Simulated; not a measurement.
Match the barriers

Saddle point of CH5AlCl2O, singlet (CH₃AlCl₂O ([CH3][O][Al]([Cl])[Cl]) + H₂ → AlHCl₂ ([Cl][AlH][Cl]) + CH₄O ([CH3][OH]) (still joined by a long Al–O bond); bonds formed: Al1–H7, O2–H6; bonds broken: H6–H7; bonds weakened to dative contacts: Al1–O2), PBE0-D4/def2-TZVP structure:

```xyz
10
angstrom
Al 0.1286 1.1496 0.8483
O 0.4662 -0.4245 0.0384
C -0.3712 -1.3399 -0.6520
Cl -1.7504 1.9289 0.3542
Cl 0.8794 1.4066 2.7753
H 1.0871 0.5119 -0.5094
H 1.3154 1.5242 -0.3842
H -1.0830 -0.8173 -1.2957
H 0.2505 -2.0047 -1.2526
H -0.9226 -1.9348 0.0774
```

Computed with an electronic-structure code (basis: def2-TZVPP, with def2-QZVPP for the basis limit); correlated methods freeze the cores. Extrapolation: Hartree–Fock as exp(−7.88 √X), correlation as X^−2.97. Four methods, as single points on the PBE0-D4 structures, gave these electronic barriers from the start structure: 0.729, 0.814, 0.967, 1.325 eV.

(1) The methods were, in alphabetical order, CCSD(T), HF, PBE-D4, PBE0-D4. Which gave which? (Judge from chemistry; the calculation decides.)

No T1 diagnostic of these runs exceeds 0.011.

Results:

(1) By the calculation: PBE-D4 0.729; PBE0-D4 0.814; CCSD(T) 0.967; HF 1.325 eV. For comparison, CCSD(T) at an estimated basis limit (MP2 extrapolated from triple and quadruple zeta, plus CCSD(T) − MP2 in triple zeta) gives 0.973 eV.

Labels in which every atom is bracketed show which atoms are joined, not bond orders.

For scale, one of the runs: CCSD(T)/def2-TZVPP, 258 basis functions, launched by `dft run in.yaml --threads 8 --pin off --events-out ev --progress --plain --max-ram 19148MiB`. Time: 76 s of wall clock on 8 CPU threads of an AMD EPYC 7R43; the host was shared. Peak host memory: 5.6 GiB.
